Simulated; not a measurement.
CH8AlNSi (`C[NH][AlH][SiH3]`), relaxed with RKS PBE0-D4/def2-TZVP from a PBE-D4/def2-SVP geometry. The force threshold is 0.005 eV/Å; the program also tests the step.

Charge 0, multiplicity 1.

Start:

```xyz
12

C    -0.437    1.623   -0.921
N    -1.255    0.454   -0.645
Al   -0.844   -1.061    0.223
Si    1.438   -1.278    1.110
H    -0.295    1.803   -2.012
H    -0.862    2.558   -0.488
H     0.574    1.495   -0.481
H    -2.202    0.553   -1.028
H    -2.017   -2.145    0.321
H     2.052    0.055    1.465
H     2.363   -1.924    0.104
H     1.484   -2.134    2.352
```

**Question.** How much energy does the relaxation release, and in how many steps? (An estimate is asked.)

**Answer.** The program gave: 4.18 kJ/mol, in 24 steps, 1 of them rejected.

**Question.** Which bonds change most? (Best estimate.)

**Answer.** Computed: N2–Al3 from 1.795 to 1.770 Å; Si4–H11 from 1.511 to 1.492 Å; Si4–H10 from 1.511 to 1.492 Å; C1–H5 from 1.115 to 1.096 Å.

**Question.** Give the relaxed structure. (Estimate.)

**Answer.** The calculation gave: 
```xyz
12

C    -0.484    1.672   -0.816
N    -1.244    0.450   -0.665
Al   -0.782   -1.082    0.090
Si    1.459   -1.294    1.065
H    -0.341    1.945   -1.868
H    -0.961    2.522   -0.314
H     0.508    1.550   -0.376
H    -2.168    0.533   -1.065
H    -1.879   -2.229    0.078
H     2.281   -0.057    0.925
H     2.225   -2.403    0.424
H     1.388   -1.610    2.521
```

Wall times of runs on this molecule (12 atoms): PBE0-D4/def2-SVP single point, 1.1 s; PBE0-D4/def2-TZVP relaxation, 68 s; PBE0-D4/def2-TZVP vibrational analysis, 2.3 min. They ran on 4 threads of Intel Xeon Platinum 8375C. The hosts were shared, so the times are rough. The program was a development build.
